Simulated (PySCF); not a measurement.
## Multinuclear NMR of C8H12P2

Geometry (Å), atoms numbered from 1 in this order:
```xyz
22

C     3.8475   -0.1387   -1.1772
C     2.4029   -0.1054   -0.7597
C     1.4343    0.0208   -1.7410
P    -0.2876    0.1091   -1.5931
C    -0.5706    0.0038    0.1218
C    -2.0163    0.0505    0.5744
C    -2.7954   -1.1345    0.0063
C    -2.6665    1.3680    0.1566
P     0.5934   -0.1491    1.4030
C     2.1234   -0.1795    0.5946
H     4.4131   -0.8305   -0.5565
H     3.9498   -0.4356   -2.2181
H     4.2863    0.8528   -1.0607
H     1.7787    0.0740   -2.7690
H    -2.0350   -0.0141    1.6706
H    -3.8313   -1.1012    0.3374
H    -2.7763   -1.1058   -1.0825
H    -2.3543   -2.0733    0.3363
H    -2.1153    2.2107    0.5694
H    -3.6932    1.4152    0.5131
H    -2.6696    1.4540   -0.9291
H     2.9719   -0.2717    1.2651
```

Method: PBE0/pcSseg-1 with gauge-including orbitals, GFN2-xTB structure, in PySCF 2.14 (no solvent model, a single conformation, non-relativistic, one averaged value for each set of equivalent atoms).

Predict the $^{31}$P NMR data.

Results:


| atoms | environment | σ (ppm) | δ (ppm) |
| --- | --- | --- | --- |
| P4/P9 | phosphorus bonded to 2 C, in a 6-membered ring | 57.3 | 222.7 |

Shieldings were converted by a linear fit to measured shifts: $^{31}$P: δ = 270.09 − 0.828σ (rms 18.1 ppm, 64 shifts vs H3PO4, solution or neat liquid). A few per cent of atoms miss by over 2 rms, more outside the fitted compound classes.

On a 500 MHz spectrometer $^{31}$P resonates near 202.4 MHz, so 1 ppm is 202.4 Hz.

Cost: the PBE0/pcSseg-1 NMR shielding run behind this (22 atoms in its input) took 73 s of wall time on one thread (processor not recorded).
